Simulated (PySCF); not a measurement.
Species: Al9N9 cluster started as three stacked hexagons, charge 0, multiplicity 1, gas phase. Level: ωB97X-D3(BJ)/def2-SVP // PBE0-D3(BJ)/def2-SVP (PySCF). The multiplicity was assumed; other spin states weren't computed. The geometry has D3h symmetry (within 0.05 Å) and had no frequency check at the DFT level, so a distortion to lower symmetry isn't ruled out. 1 Ha = 27.2114 eV.

Relaxed geometry of the parent:
```xyz
18

Al     1.6852    -0.0035     1.8061
N      0.9673     1.6628     1.9356
Al    -0.8355     1.4524     1.8147
N     -1.9197    -0.0028     1.9399
Al    -0.8362    -1.4582     1.8097
N      0.9664    -1.6699     1.9299
N      2.0349    -0.0005    -0.0050
Al     0.9581     1.6582     0.0005
N     -1.0168     1.7621     0.0055
Al    -1.9157     0.0005     0.0047
N     -1.0178    -1.7616    -0.0005
Al     0.9572    -1.6587    -0.0052
Al     1.6763     0.0027    -1.8144
N      0.9578     1.6694    -1.9346
Al    -0.8443     1.4586    -1.8056
N     -1.9291     0.0038    -1.9305
Al    -0.8451    -1.4520    -1.8106
N      0.9570    -1.6633    -1.9403
```

```
state (all at the geometry of the parent)  total energy (Ha)
-----------------------------------------  -----------------
parent, N electrons                              -2674.64468
N − 1 electrons                                  -2674.34315
N + 1 electrons                                  -2674.66692
```

The lowest singlet excitation (Tamm–Dancoff, same level and geometry) is 3.86 eV; the HOMO lies at -8.60 eV against the vacuum level. Excitations are Tamm–Dancoff values on a coarser integration grid. The basis has no diffuse functions, so Rydberg states are missing or too high.

Work out the vertical ionisation energy, the vertical electron affinity and the fundamental gap. How much is the lowest singlet exciton bound, and how far is −ε(HOMO) from the ionisation energy?

IE = E(N − 1) − E(N) = 0.30153 Ha = 8.21 eV. EA = E(N) − E(N + 1) = 0.02224 Ha = 0.61 eV. Both are measured against an electron at rest far away. Fundamental gap IE − EA = 7.60 eV. The basis has no diffuse functions, which puts the anion too high, so the affinity is too small and the gap too large. Exciton binding = fundamental gap − S1 = 7.60 − 3.86 = 3.74 eV for the lone molecule; screening in a film lowers it. IE − (−ε(HOMO)) = 8.21 − 8.60 = -0.39 eV, which is zero for the exact functional.
